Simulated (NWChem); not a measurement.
```
                SMILES   formula  geometry optimised at
-  -------------------  --------  ---------------------
A           S[SiH](S)S    SiH4S3    PBE-D3(BJ)/def2-SVP
B    S([SiH2]F)[SiH2]F  Si2H4SF2          PBE0/def2-SVP
C  [GeH3][C]([SiH3])=O  CH6GeOSi          PBE0/def2-SVP
D   C=C1[SiH2]O[SiH2]1  C2H6OSi2          PBE0/def2-SVP
```

Q: Rank by dipole moment, lowest first, as NWChem gives it at OLYP/6-31G*. Flexible species stand in one conformer each, which need not be the lowest.

A: B (0.50 D), C (1.56 D), D (1.98 D), A (2.49 D)
